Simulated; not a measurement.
Input file:

```yaml
crystal:
  periodic: [false, false, false]
  atoms:
    - { symbol: In, position_ang: [-1.4527, -0.9266, -0.984] }
    - { symbol: F, position_ang: [0.8815, -0.9641, -1.3536] }
    - { symbol: O, position_ang: [-0.0576, 0.9333, -0.6321] }
    - { symbol: C, position_ang: [0.1626, 0.3414, 0.5194] }
    - { symbol: H, position_ang: [0.5157, 0.0597, -0.8244] }
    - { symbol: Cl, position_ang: [-1.3605, 0.3848, 1.5627] }
    - { symbol: H, position_ang: [0.4208, -0.7208, 0.5703] }
    - { symbol: H, position_ang: [0.8903, 0.8921, 1.1417] }
magnetization:
  spin_polarized: true
basis:
  gaussian: { orbitals: def2-SVP }
hamiltonian:
  xc: hf
relax:
  f_tol: 0.15
  max_steps: 25
  restrain:
    - { distance: [4, 1], at: 0.88, k: 30.0 }
    - { distance: [0, 3], at: 2.18, k: 30.0 }
    - { distance: [0, 1], at: 3.29, k: 30.0 }
    - { distance: [4, 3], at: 2.37, k: 30.0 }
output:
  orbitals: {}
```

Launched with:

```bash
$ dft run input.yaml --threads 2 --pin off --max-ram 3072MiB --backend cpu --events-out ev --progress --plain --runs-dir out
```

Hardware: 2 threads of Intel(R) Xeon(R) Platinum 8488C (Sapphire Rapids), with other jobs on the host.

Task: Roughly how long does this run take, and how much memory?

Result: 27 s, with a peak of 0.33 GiB, for 11 ionic steps.
